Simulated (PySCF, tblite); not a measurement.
Isomers of C5H10SSi, one GFN2-xTB conformer each. Single-point energies are computed at PBE0/pcSseg-1 (PySCF, gas phase, no added dispersion term), electronic only.

```csv
SMILES,GFN2-xTB relative energy (kJ/mol)
CCC1=CSC[SiH2]1,176.4
C=C1C[C@@H]1CS[SiH3],205.1
C=C[SiH2]/C=C\SC,338.7
S[C@]12C[SiH2][C@H](C1)C2,177.2
C[SiH2]/C=C/C(C)=S,253.7
C=C[SiH2]SC(=C)C,228.1
C/C=C(/[SiH3])C(C)=S,220.9
C1C[C@@H]2C[C@H]1[SiH2]S2,0.0
CC1=CCC[SiH2]S1,86.0
C[SiH2]S[C@]12C[C@H]1C2,253.3
```

Conformers: `[CH3:1][CH2:2][C:3]1=[CH:4][S:5][CH2:6][SiH2:7]1` with C1–C2–C3–C4 111°; `[CH2:1]=[C:2]1[CH2:3][C@@H:4]1[CH2:5][S:6][SiH3:7]` with C3–C4–C5–S6 -142°, C4–C5–S6–Si7 -63°; `[CH2:1]=[CH:2][SiH2:3]/[CH:4]=[CH:5]\[S:6][CH3:7]` with C1–C2–Si3–C4 131°, C2–Si3–C4–C5 178°, C4–C5–S6–C7 180°; `[SH:1][C@:2]12[CH2:3][SiH2:4][C@H:5]([CH2:6]1)[CH2:7]2` with H–S1–C2–C3 -63°; `[CH3:1][SiH2:2]/[CH:3]=[CH:4]/[C:5]([CH3:6])=[S:7]` with C1–Si2–C3–C4 -118°, C3–C4–C5–C6 -2°; `[CH2:1]=[CH:2][SiH2:3][S:4][C:5](=[CH2:6])[CH3:7]` with C1–C2–Si3–S4 0°, C2–Si3–S4–C5 -175°, Si3–S4–C5–C6 -9°; `[CH3:1]/[CH:2]=[C:3](/[SiH3:4])[C:5]([CH3:6])=[S:7]` with C2–C3–C5–C6 136°; `[CH3:1][C:2]1=[CH:3][CH2:4][CH2:5][SiH2:6][S:7]1` with C2–C3–C4–C5 63°, C3–C4–C5–Si6 -64°, C4–C5–Si6–S7 17°, C5–Si6–S7–C2 29°; `[CH3:1][SiH2:2][S:3][C@:4]12[CH2:5][C@H:6]1[CH2:7]2` with C1–Si2–S3–C4 -65°, Si2–S3–C4–C5 -94°.

**Question.** What does PBE0/pcSseg-1 give for the same structures?

**Answer.** 
```csv
SMILES,PBE0/pcSseg-1 E (Eh),PBE0/pcSseg-1 (kJ/mol),GFN2-xTB (kJ/mol),point group
C1C[C@@H]2C[C@H]1[SiH2]S2,-883.70933,0.0,0.0,C1
CC1=CCC[SiH2]S1,-883.69532,36.8,86.0,C1
CCC1=CSC[SiH2]1,-883.66866,106.8,176.4,C1
C[SiH2]/C=C/C(C)=S,-883.65162,151.5,253.7,C1
C=C[SiH2]SC(=C)C,-883.65141,152.1,228.1,near Cs
S[C@]12C[SiH2][C@H](C1)C2,-883.64956,156.9,177.2,–
C/C=C(/[SiH3])C(C)=S,-883.63350,199.1,220.9,C1
C[SiH2]S[C@]12C[C@H]1C2,-883.63291,200.6,253.3,C1
C=C[SiH2]/C=C\SC,-883.62422,223.4,338.7,C1
C=C1C[C@@H]1CS[SiH3],-883.62089,232.2,205.1,C1
```

Both levels put the same isomer lowest; measured from each level's own lowest isomer, the values differ by up to 115.3 kJ/mol (C=C[SiH2]/C=C\SC: 338.7 against 223.4). As drawn, the lowest has an Si–C bond, which the highest lacks; the highest has a three-membered ring and a C=C bond outside aromatic rings, which the lowest lacks. Neighbours about 10 kJ/mol apart or less (C[SiH2]/C=C/C(C)=S and C=C[SiH2]SC(=C)C; C=C[SiH2]SC(=C)C and S[C@]12C[SiH2][C@H](C1)C2; C/C=C(/[SiH3])C(C)=S and C[SiH2]S[C@]12C[C@H]1C2; C=C[SiH2]/C=C\SC and C=C1C[C@@H]1CS[SiH3]) can change places with a better method, another conformer or zero-point energy.

**Question.** Which frontier levels, dipoles and rotational constants go with these structures?

**Answer.** 
```
                   SMILES  HOMO (eV, PBE0/pcSseg-1)  LUMO (eV)  dipole (D)       A, B, C (MHz)
C1C[C@@H]2C[C@H]1[SiH2]S2                     -6.59       0.21        2.36    2593, 2068, 1590
          CC1=CCC[SiH2]S1                     -6.40       0.19        1.98    2572, 1675, 1150
          CCC1=CSC[SiH2]1                     -5.95      -0.12        1.21   3074, 1261, 970.4
       C[SiH2]/C=C/C(C)=S                     -6.36      -2.72        3.37  4352, 638.6, 596.9
         C=C[SiH2]SC(=C)C                     -6.46      -0.47        0.59  4193, 942.8, 782.0
S[C@]12C[SiH2][C@H](C1)C2                     -6.61       0.51        1.62    3850, 1323, 1187
     C/C=C(/[SiH3])C(C)=S                     -6.17      -2.23        2.47   2044, 1418, 975.7
  C[SiH2]S[C@]12C[C@H]1C2                     -6.77       0.70        1.39    3146, 1169, 1036
         C=C[SiH2]/C=C\SC                     -6.27      -0.42        2.01  7594, 633.9, 601.2
     C=C1C[C@@H]1CS[SiH3]                     -6.79      -0.03        1.78  3084, 975.5, 945.4
```

**Question.** What happens when harmonic zero-point energies from GFN2-xTB frequencies are added?

**Answer.** 
```
                   SMILES  ZPE (kJ/mol)  electronic (kJ/mol)  with ZPE (kJ/mol)
C1C[C@@H]2C[C@H]1[SiH2]S2         359.9                  0.0                0.0
          CC1=CCC[SiH2]S1         349.2                 36.8               26.1
          CCC1=CSC[SiH2]1         346.1                106.8               93.0
       C[SiH2]/C=C/C(C)=S         337.6                151.5              129.3
         C=C[SiH2]SC(=C)C         337.3                152.1              129.5
S[C@]12C[SiH2][C@H](C1)C2         345.2                156.9              142.2
     C/C=C(/[SiH3])C(C)=S         333.4                199.1              172.6
  C[SiH2]S[C@]12C[C@H]1C2         341.8                200.6              182.6
         C=C[SiH2]/C=C\SC         332.7                223.4              196.2
     C=C1C[C@@H]1CS[SiH3]         336.2                232.2              208.5
```

The zero-point energies span 27.2 kJ/mol. The order is unchanged.

Wall-clock times with 17 atoms in the input: PBE0/pcSseg-1 NMR shielding in PySCF (10 runs), 30 to 89 s each. They ran on one thread of various Arm Neoverse and Intel Xeon processors. The hosts were shared, so the times are rough.
